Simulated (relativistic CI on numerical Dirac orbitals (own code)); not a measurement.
Radial Dirac CI calculation of Db⁷⁺.

Command:

```sh
python run_levels.py task.json out
```

Input:

```
atom Db  Z=105  charge=7  electrons=98
nucleus A=268  rms_radius_fm=5.9599
hamiltonian dirac-coulomb  breit=on  qed=on  c_scale=2
orbitals kli  potential=per-configuration
slater_scale 1
correlation none
mixing on
grid step=0.0125 r_max=32.4
scf mixing=0.4 start=green max_iterations=150 tolerance=2e-08 node_fill=0.05
configurations
  [Rn] 5f12
  [Xe] 4f14 5d10 5f14 6s2 6p4
  [Xe] 4f14 5d10 5f13 6s2 6p5
end
```

Output:

```
SCF 1: [Rn] 5f12
 iter      energy (Ha)   residual   last orbital (Ha)
    1    -35875.726237   4.29e+00     -8.46895
    2    -35967.715997   1.37e+00     -5.89003
    3    -35977.790571   2.47e-01     -4.74633
    4    -35978.208801   1.66e-01     -4.75889
    5    -35978.314429   3.01e-02     -4.61405
    6    -35978.310675   8.94e-03     -4.58797
    7    -35978.312458   2.91e-03     -4.59028
    8    -35978.313228   2.69e-04     -4.59238
    9    -35978.313205   1.53e-04     -4.59229
   10    -35978.313172   6.63e-06     -4.59217
   11    -35978.313173   5.10e-08     -4.59218
   12    -35978.313173   7.66e-09     -4.59218
SCF 2: [Xe] 4f14 5d10 5f14 6s2 6p4
 iter      energy (Ha)   residual   last orbital (Ha)
    1    -35867.218497   4.48e+00     -8.46895
    2    -35968.127840   1.39e+00     -5.78659
    3    -35978.136024   2.83e-01     -4.62482
    4    -35978.672677   1.95e-01     -4.63489
    5    -35978.824055   3.85e-02     -4.46201
    6    -35978.820753   8.78e-03     -4.43210
    7    -35978.822191   4.60e-03     -4.43259
    8    -35978.823620   2.86e-04     -4.43514
    9    -35978.823612   2.41e-04     -4.43510
   10    -35978.823554   9.48e-06     -4.43492
   11    -35978.823556   2.29e-07     -4.43493
   12    -35978.823556   9.49e-09     -4.43493
SCF 3: [Xe] 4f14 5d10 5f13 6s2 6p5
 iter      energy (Ha)   residual   last orbital (Ha)
    1    -35871.596204   4.38e+00     -8.46895
    2    -35967.958844   1.38e+00     -5.83809
    3    -35978.016496   2.64e-01     -4.68479
    4    -35978.491139   1.80e-01     -4.69574
    5    -35978.618078   3.39e-02     -4.53722
    6    -35978.614319   9.15e-03     -4.50931
    7    -35978.616064   3.68e-03     -4.51089
    8    -35978.617120   2.84e-04     -4.51323
    9    -35978.617103   2.01e-04     -4.51316
   10    -35978.617057   7.82e-06     -4.51301
   11    -35978.617058   1.25e-07     -4.51302
   12    -35978.617058   8.03e-09     -4.51302
orbital energies (Ha): 5p3/2 -15.3984  5d3/2 -10.8134  5d5/2 -10.6388  6s -5.6186  5f5/2 -5.0647  5f7/2 -5.0281  6p1/2 -4.7542  6p3/2 -4.5922
configuration averages (Ha): Dirac-Coulomb, Breit, QED
  5f12 6p6                    -35978.313173   13.142731   20.405703
  5f14 6p4                    -35978.823556   13.136582   20.401434
  5f13 6p5                    -35978.617058   13.139578   20.403510
levels: no., configuration, term, J, E (cm-1), weight
   1 5f14 6p4               3P   2                0.0  0.81
   2 5f14 6p4               3P   0            18553.8  0.67
   3 5f14 6p4               3P   1            29631.5  1.00
   4 5f14 6p4               1D   2            38496.2  0.70
   5 5f13 6p5               3F   4            52953.3  0.86
   6 5f13 6p5               1F   3            53238.4  0.76
   7 5f13 6p5               3G   5            58497.7  1.00
   8 5f13 6p5               3F   3            59525.1  0.76
   9 5f13 6p5               3F   2            64567.4  0.77
  10 5f13 6p5               3G   4            71902.3  0.65
  11 5f13 6p5               3D   2            73826.3  0.63
  12 5f13 6p5               3D   1            74772.2  1.00
  13 5f14 6p4               1S   0            85258.1  0.65
  14 5f13 6p5               3D   3            95728.6  0.70
lowest total energy -35945.413807 Ha
end: converged
```

Against the reference input this run has: speed of light × 2. The reference run ends at -39580.769643 Ha with Breit and QED terms. With a changed speed of light or nuclear radius the levels are not those of the real ion, and the QED model is not rescaled.

Levels that differ in their count of f electrons can be misplaced by tens of thousands of cm⁻¹.
